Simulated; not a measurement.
Results of a calculation; reference values are marked as such.
Effect of the nuclear size on neutral oganesson, [Rn] 5f14 6d10 7s2 7p6. Code: a radial shooting solver on a logarithmic mesh with Libxc functionals. Model: Dirac Kohn-Sham, relativistic LDA (MacDonald-Vosko exchange, VWN5 correlation), spin-unpolarised, spherical densities, finite nucleus; Fermi nuclear charge, rms radius 6.14 fm. The rms radius is varied about that value; shifts are against it.

rms radius (fm)  total energy shift (eV)  density at nucleus (e/bohr^3)  1s1/2 shift (meV)  2s1/2 shift (meV)  6s1/2 shift (meV)  6p1/2 shift (meV)  7s1/2 shift (meV)  7p1/2 shift (meV)  7p3/2 shift (meV)
5.1536                             -1480                      7.167e+07            -506000            -116000               -679               -127               -118              -15.2               4.55
5.6444                              -740                      6.502e+07            -252000             -57900               -338              -63.7              -58.9              -7.59               2.27
6.1352                                 0                      5.947e+07              0.000              0.000              0.000              0.000              0.000              0.000              0.000
6.4972                               544                      5.593e+07             185000              42500                248               47.0               43.1               5.59              -1.68
6.9328                              1200                      5.217e+07             408000              93300                544                103               94.7               12.3              -3.69

Slopes of the eigenvalues against <r^2> in GHz/fm^2, as finite differences over the two radii next to the reference (eigenvalue slopes, not the field-shift constants of lines): 1s1/2 1.02e+07, 2s1/2 2340000, 6s1/2 13700, 6p1/2 2580, 7s1/2 2380, 7p1/2 308, 7p3/2 -92.2.

Run times: 5 timed runs behind this needed 0.17 to 0.19 s of wall time each (median 0.18 s), on one thread (processor not recorded).
